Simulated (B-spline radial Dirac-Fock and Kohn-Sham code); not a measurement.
# What relativity does to the binding energies of Bh⁺

System: Bh⁺, [Rn] 5f14 6d4 7s2 (predicted ground configuration).

Both columns are ΔSCF binding energies of the configuration average from a radial B-spline solver: non-relativistic Hartree-Fock with a point nucleus, and Dirac-Fock with a finite nucleus and the Coulomb interaction alone, averaged over the two j levels with weights 2j+1.

```
shell  Hartree-Fock (eV)  Dirac-Fock (eV)  shift (eV)  shift (%)
   1s           138188.2         170125.7   +31937.52     +23.11
   2s            24885.6          33989.1    +9103.47     +36.58
   2p            24169.2          27359.7    +3190.46     +13.20
   3s             6668.5           9067.4    +2398.92     +35.97
   3p             6307.5           7238.5     +930.99     +14.76
   3d             5639.8           5608.5      -31.33      -0.56
   4s             1870.0           2565.6     +695.56     +37.20
   4p             1693.2           1956.3     +263.08     +15.54
   4d             1363.7           1351.4      -12.23      -0.90
   4f              900.4            826.8      -73.57      -8.17
   5s              460.8            651.4     +190.59     +41.36
   5p              384.0            448.3      +64.28     +16.74
   5d              245.5            235.4      -10.09      -4.11
   5f              70.79            51.82      -18.97     -26.80
   6s              81.96            119.4      +37.40     +45.63
   6p              55.96            64.22       +8.26     +14.76
   6d              20.59            16.56       -4.03     -19.58
   7s              12.59            16.76       +4.17     +33.09
```

Relativity binds 1s, 2s, 2p, 3s, 3p, 4s, 4p, 5s, 5p, 6s, 6p, 7s more strongly, among those listed most of all 6s in relative terms, and 3d, 4d, 4f, 5d, 5f, 6d more weakly, because the contracted s and p shells screen the nucleus better.

Values without a named source are computed, but for edge energies of neutral atoms, which are taken from tables.
